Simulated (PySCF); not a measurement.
## How the electrostatic solvation energy scales with the dielectric constant

System: ClIn, singlet, at a GFN2-xTB geometry (such geometries of metal compounds can be far from the true shape) (core potentials on In). Level: HF/def2-SVP run with PySCF. Sums are taken with unrounded values, so a last digit can differ.

IEF-PCM at a fixed geometry gives E(solvent) - E(gas) = -7.98 kcal/mol in acetonitrile (ε = 35.688). Other solvents: chloroform (ε = 4.7113), n-hexane (ε = 1.8819).

Problem. Estimate the other solvents by scaling with f(ε) = (ε - 1)/(2ε + 1) (Onsager, for a dipole).

Solution. f = 0.4793 for acetonitrile; each estimate is -7.98 × f(ε)/0.4793.
| solvent | f(ε) | estimate (kcal/mol) | IEF-PCM run (kcal/mol) |
|---|---|---|---|
| chloroform | 0.3561 | -5.93 | -5.91 |
| n-hexane | 0.1851 | -3.08 | -3.05 |
The scaling leaves out higher multipoles, the cavity's shape and the solute's polarisation. Cavity and dispersion terms are in neither column.
